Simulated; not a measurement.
A set of 12 reactions (redistribution), with CCSD(T)/CBS values in kJ/mol:

```json
{"reaction": "`C[N](C)[In]([Cl])[N](C)C` + `[F][Sc]([O][SiH3])[O][SiH3]` → `C[N](C)[In]([F])[N](C)C` + `[SiH3][O][Sc]([Cl])[O][SiH3]`", "ΔE": "61.8"}
{"reaction": "`ClC[SiH2]CCl` + `CB(F)[NH][AlH2]` → `[AlH2][NH][SiH2]CCl` + `CB(F)CCl`", "ΔE": "42.5"}
{"reaction": "`FB[SiH]1C[SiH2]1` + `[NH2][In]([Cl])[Br]` → `ClB[SiH]1C[SiH2]1` + `[NH2][In]([F])[Br]`", "ΔE": "91.4"}
{"reaction": "`C[Si](F)(P)Cl` + `O=C=N[SiH3]` → `O=C=NP` + `C[Si](F)([SiH3])Cl`", "ΔE": "126.2"}
{"reaction": "`C[Si](F)(P)Cl` + `[SiH3]N([SiH3])[SiH2]Cl` → `C[SiH](F)P` + `[SiH3]N([SiH2]Cl)[SiH2]Cl`", "ΔE": "10.9"}
{"reaction": "`FB[SiH]1C[SiH2]1` + `FC(F)(F)OBCl` → `FBOC(F)(F)F` + `ClB[SiH]1C[SiH2]1`", "ΔE": "-26.7"}
{"reaction": "`[SH][GaH][CH2][SbH2]` + `BCC[SiH3]` → `[SiH3][CH2][GaH][SH]` + `BC[CH2][SbH2]`", "ΔE": "1.8"}
{"reaction": "`CBC[SiH2]S` + `COBF` → `FB[SiH2]S` + `CBCOC`", "ΔE": "283.4"}
{"reaction": "`C#[C][Ge]([Cl])([Cl])[C]#C` + `F[Si](Cl)(Cl)Cl` → `C#[C][Ge]([Cl])([Cl])[Cl]` + `C#C[Si](F)(Cl)Cl`", "ΔE": "3.1"}
{"reaction": "`ClC[SiH2]CCl` + `O[SiH2][Si](O)(F)F` → `O[SiH2][SiH2]CCl` + `O[Si](F)(F)CCl`", "ΔE": "-10.4"}
{"reaction": "`C[N](C)[In]([Cl])[N](C)C` + `C[N](C)[Cd][Cl]` → `C[N](C)[In]([N](C)C)[N](C)C` + `[Cl][Cd][Cl]`", "ΔE": "-12.4"}
{"reaction": "`ClC[SiH2]CCl` + `OC[SiH](O)F` → `OC[SiH2]CCl` + `O[SiH](F)CCl`", "ΔE": "2.0"}
```

Computed with an electronic-structure code on PBE0-D4/def2-TZVP structures; ΔE is electronic, products minus reactants. CCSD(T)/CBS is the MP2 limit (def2-TZVPP, def2-QZVPP) plus CCSD(T) − MP2 in def2-TZVPP, frozen cores. Functionals use def2-TZVPP. B3LYP here is the variant with VWN-RPA as its local correlation; programs differ in this. Elements past krypton have def2 core potentials. For Br, Cd, Ga, Ge, In, Sb, Sc outer-core shells are correlated without core-valence functions, which leaves a few kJ/mol of doubt a bond. Scalar relativity is left out up to krypton. One conformer a species, not always the lowest. Close contacts that the SMILES don't draw, and that count in the energies: Al···F 2.01 Å in `CB(F)[NH][AlH2]`; Cl···Al 2.61 Å in `[AlH2][NH][SiH2]CCl`.

Task: Give the mean, mean absolute and largest difference (level minus CCSD(T)/CBS, kJ/mol) for: PBE-D4, B3LYP-D4, B2PLYP, PBE, r2SCAN, HF/def2-TZVPP, MP2/def2-TZVPP, SCS-MP2/def2-TZVPP, CCSD/def2-TZVPP, CCSD(T)/def2-TZVPP, MP2/def2-QZVPP, SCS-MP2/def2-QZVPP, HF/CBS(def2), MP2/CBS(def2). (An estimate is asked.)

Result: The calculation gave: 
```tsv
level	mean	mean absolute	largest
PBE-D4	-2.4	6.7	-17.5
B3LYP-D4	-0.3	4.5	10.0
B2PLYP	1.4	3.4	13.8
PBE	-2.0	7.1	-21.9
r2SCAN	0.0	3.3	14.7
HF/def2-TZVPP	2.0	5.8	31.1
MP2/def2-TZVPP	3.7	4.1	13.6
SCS-MP2/def2-TZVPP	2.6	2.9	12.0
CCSD/def2-TZVPP	1.5	2.6	9.1
CCSD(T)/def2-TZVPP	1.0	2.2	8.2
MP2/def2-QZVPP	3.0	3.7	14.4
SCS-MP2/def2-QZVPP	2.0	2.1	7.2
HF/CBS(def2)	1.8	5.7	29.5
MP2/CBS(def2)	2.6	3.6	14.6
```

The largest T1 diagnostic in the set is 0.017, for `O=C=NP` (customary mark 0.02).

CCSD(T)/CBS is a level of theory with its own doubt, and the functionals carry their triple-zeta basis error, so these figures describe this set and don't rank the functionals.

Wall-clock times of runs on species here (3 to 28 atoms): PBE-D4/def2-TZVPP single point (42 runs), 1.2 to 20 s each on 2 to 4 threads, plus one NVIDIA H100 GPU for 5 of the runs; PBE0-D4/def2-TZVPP single point (42 runs), 1.6 to 26 s each on 2 to 4 threads, plus one NVIDIA H100 GPU for 5 of the runs; B3LYP-D4/def2-TZVPP single point (42 runs), 2.2 to 39 s each on 2 to 4 threads, plus one NVIDIA H100 GPU for 5 of the runs; PBE0-D4/def2-TZVP relaxation (42 runs), 8 s to 2.9 min each on 2 to 4 threads, plus one NVIDIA H100 GPU for 8 of the runs; CCSD(T)/def2-TZVPP single point (42 runs), 6.5 s to 17 min each on 2 to 4 threads, plus one NVIDIA H100 GPU for 8 of the runs; PBE0-D4/def2-TZVP vibrational analysis (31 runs), 10 s to 4.7 min each on 2 to 4 threads, plus one NVIDIA H100 GPU for 3 of the runs. They ran on various AMD EPYC, Arm Neoverse and Intel Xeon processors (where recorded). Some hosts and some GPUs were shared, and the program was a development build.
